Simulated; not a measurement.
Hs34+, configuration [Xe] 4f14 5d6 (the NIST ground configuration). All-electron calculation, Dirac Kohn-Sham, PBE, spin-unpolarised, spherical densities, point nucleus; open shells fill j = l - 1/2 first. Program: a radial shooting solver on a logarithmic mesh with Libxc functionals.

Normalised radial functions P(r) = r R(r) (large component), r in bohr:

r	5d3/2
0.001029	0.0003
0.001535	0.0006
0.002272	0.0014
0.003389	0.0033
0.005016	0.0078
0.007483	0.0192
0.01107	0.0458
0.01652	0.1076
0.02445	0.2318
0.03648	0.4453
0.05398	0.6760
0.08053	0.6603
0.1192	0.0488
0.1778	-0.8619
0.2631	-0.6804
0.3925	0.9003
0.5809	1.5963
0.8667	0.6771
1.283	0.0721
1.913	0.0010

5d3/2: eigenvalue -1153.3 eV, 2 radial nodes at r = 0.122, 0.318 bohr, <r> = 0.555 bohr, 90 % of the charge inside 0.786 bohr.

The calculation behind this took 0.24 s (wall time) on one thread (processor not recorded).
